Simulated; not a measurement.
Reactions of GaH₆NSi, SMILES `[NH2][GaH][SiH3]`.

Calculated with an electronic-structure code (gas phase, PBE0-D4/def2-TZVP geometries, no zero-point term in ΔE). CBS: MP2 limit from def2 TZ/QZ plus the TZ coupled-cluster correction, frozen cores. This one scheme is used for every species. DFT in def2-TZVPP. For Ga outer-core shells are correlated without core-valence functions, which leaves a few kJ/mol of doubt a bond. Scalar relativity is left out up to krypton. Each species was taken in one conformer, which may not be the lowest.

| reaction | ωB97M-V (eV) | CCSD/CBS(def2) (eV) | r2SCAN-D4 (eV) | CCSD(T)/CBS(def2) (eV) |
| --- | --- | --- | --- | --- |
| `[NH2][GaH][SiH3]` + `C=C[SiH2][SiH2]O` → `C=[CH][Ga]([NH2])[SiH3]` + `O[SiH2][SiH3]` | 0.04 | 0.00 | 0.04 | -0.01 |
| `[NH2][GaH][SiH3]` + `BS` → `B[S][GaH][SiH3]` + NH₃ | -0.37 | -0.36 | -0.37 | -0.37 |
| `[NH2][GaH][SiH3]` + NH₃ → `[NH2][GaH][NH2]` + SiH₄ | -0.18 | -0.22 | -0.12 | -0.20 |
| `[NH2][GaH][SiH3]` + `C=C[Si](N)(F)OC` → `C=C[Si](N)(F)O[SiH3]` + `[CH3][GaH][NH2]` | -1.76 | -1.85 | -1.70 | -1.82 |
| `[NH2][GaH][SiH3]` + `OC(O)=S` → `OC(=S)O[SiH3]` + `[NH2][GaH2]` | -0.80 | -0.78 | -0.72 | -0.77 |
| `[NH2][GaH][SiH3]` + `C[SiH2]B(F)S` → `[CH3][GaH][NH2]` + `FB(S)[SiH2][SiH3]` | 0.23 | 0.19 | 0.19 | 0.18 |
| `[NH2][GaH][SiH3]` + H₂O → `[NH2][GaH][OH]` + SiH₄ | -0.43 | -0.41 | -0.39 | -0.39 |
| `[NH2][GaH][SiH3]` + `O[SiH2]O` → `[NH2][GaH][O][SiH2]O` + SiH₄ | -0.67 | -0.67 | -0.63 | -0.66 |
| `[NH2][GaH][SiH3]` + `NC(O)(F)F` → `NC(F)(F)O[SiH3]` + `[NH2][GaH2]` | -0.70 | -0.67 | -0.62 | -0.65 |
| `[NH2][GaH][SiH3]` + `OBF` → `FBO[SiH3]` + `[NH2][GaH2]` | -0.69 | -0.68 | -0.61 | -0.65 |

Largest T1 diagnostic: 0.016, for `OC(O)=S`.

Wall-clock times of runs on species here (3 to 15 atoms): PBE0-D4/def2-TZVPP single point (25 runs), 0.2 to 6 s each on 2 to 4 threads, plus one NVIDIA H100 GPU for 3 of the runs; PBE0-D4/def2-TZVP vibrational analysis (18 runs), 0.8 s to 3 min each on 2 to 4 threads, plus one NVIDIA H100 GPU for one of the runs. They ran on various AMD EPYC, Arm Neoverse and Intel Xeon processors (where recorded). Some hosts and some GPUs were shared, and the program was a development build.
